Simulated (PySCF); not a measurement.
# [Cr(F)3] (charge 0, multiplicity 4)

Method: PySCF with TPSS-D3(BJ)/def2-TZVP // TPSS-D3(BJ)/def2-SVP.

```json
{
 "highest_occupied_spin_orbital": "-6.57 eV",
 "dipole_moment": "0.14 D (from a very slight pyramidal distortion of this geometry; zero by symmetry for exactly trigonal planar CrF3)",
 "mean_distance_from_the_central_atom_to_its_bonded_neighbours": "1.717 Å",
 "coordination_number": "3",
 "charge on the central atom (Mulliken)": "1.35 e",
 "charge on the central atom (meta-Löwdin)": "1.38 e",
 "spin population on the central atom (Mulliken)": "3.02",
 "total_energy": "-1344.3432 Ha",
 "cost": "about 10 core-minutes (a rough figure)"
}
```

Bonded distances (Å): Cr1–F2 1.717, Cr1–F3 1.717, Cr1–F4 1.717. Angles (°): F2–Cr1–F3 119.9, F2–Cr1–F4 119.8, F3–Cr1–F4 120.1.
Charge 0, spin multiplicity 4.
